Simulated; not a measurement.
The gradient vanishes at this geometry of [Mo(O)2(OH)]+.

```xyz
5

Mo     0.4524    -0.0344     0.5341
O      1.7852    -0.8736    -0.2805
O     -0.3755    -1.2510     1.3971
O     -0.5394     1.0478    -0.5322
H     -1.3228     1.1112    -1.1186
```
Charge +1, spin multiplicity 3.

Minimum or saddle, according to PBE/def2-TZVP with def2 ECPs, unrestricted as run?

Minimum. Vibrational wavenumbers (cm⁻¹): 118, 188, 195, 240, 433, 549, 784, 924, 3623. At this level the state lies 218.7 kJ/mol above the end found at multiplicity 1. At this point <S²> = 2.01. Spin–orbit coupling is left out, which matters for heavy atoms.
